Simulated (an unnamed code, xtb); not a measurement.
Isomers of C5H10Cl2 in order of energy

9 gas-phase structures of C5H10Cl2, from a drawn sample of its isomers (lower ones may exist). Each was relaxed with GFN2-xTB; where two conformers were screened, the lower at r2SCAN-D4/def2-SVP is listed:

A. `CC[C@@H](Cl)[C@H](C)Cl`, a singlet
B. `C[C@H](Cl)CCCCl`, a singlet
C. `CC(C)(C)C(Cl)Cl`, a singlet
D. `CC(C)CC(Cl)Cl`, a singlet
E. `C[C@H](Cl)C(C)(C)Cl`, a singlet
F. `CC[C@](C)(Cl)CCl`, a singlet
G. `CC[C@H](Cl)CCCl`, a singlet
H. `CC(C)C(C)(Cl)Cl`, a singlet
I. `CC(C)(CCl)CCl`, a singlet

Which do you expect lowest at r2SCAN-D4/def2-SVP, and how would the others follow?

Calculated order at r2SCAN-D4/def2-SVP: E (0.0), F (1.8), A (3.1), H (3.9), B (4.2), I (4.3), G (5.6), C (6.2), D (8.4) kcal/mol. Less than 1 kcal/mol parts A and H; H and B; B and I; G and C, so the order within those pairs means little.

Energies above the lowest of each column, in kcal/mol; the last columns are at B3LYP-D3(BJ)/def2-SVP geometries and were run for some of them only (a dash: not run or not comparable):

| structure | GFN2-xTB | HF/STO-3G | r2SCAN-D4/def2-SVP | B3LYP-D3(BJ)/def2-SVP | CCSD(T)/def2-SVP + ΔMP2/def2-TZVPP |
| --- | --- | --- | --- | --- | --- |
| E | 0.0 | 0.7 | 0.0 | 0.0 | 0.0 |
| F | 2.9 | 1.7 | 1.8 | 1.4 | 1.4 |
| A | 3.3 | 1.0 | 3.1 | 2.3 | 3.0 |
| H | 1.7 | 5.3 | 3.9 | 3.9 | – |
| B | 5.1 | 0.0 | 4.2 | 2.6 | 3.3 |
| I | 4.7 | 2.3 | 4.3 | 3.8 | 2.6 |
| G | 6.6 | 2.1 | 5.6 | – | – |
| C | 3.9 | 7.0 | 6.2 | – | – |
| D | 6.7 | 6.4 | 8.4 | – | – |

CCSD(T)/def2-SVP + ΔMP2/def2-TZVPP puts E lowest of those it was run on; HF/STO-3G picks B. CCSD(T)/def2-SVP + ΔMP2/def2-TZVPP orders those it was run on as E (0.0), F (1.4), I (2.6), A (3.0), B (3.3) kcal/mol. Less than 1 kcal/mol parts I and A; A and B, so the order within those pairs means little. Flexible structures stand in one conformer each, not always the lowest. Frequencies (GFN2-xTB) were run for A, B, E, F, I alone. ΔMP2 is the change of the MP2 energy from the smaller to the larger basis.

Over these structures GFN2-xTB departs from r2SCAN-D4/def2-SVP by 1.2 kcal/mol on average once a common shift is removed. The r2SCAN-D4/def2-SVP energy: about 2.5 s on a shared host (unnamed code).

Hardware for the timed runs behind this: 4 threads of Arm Neoverse V1. The machines were shared with other jobs. The unnamed code was a development build.
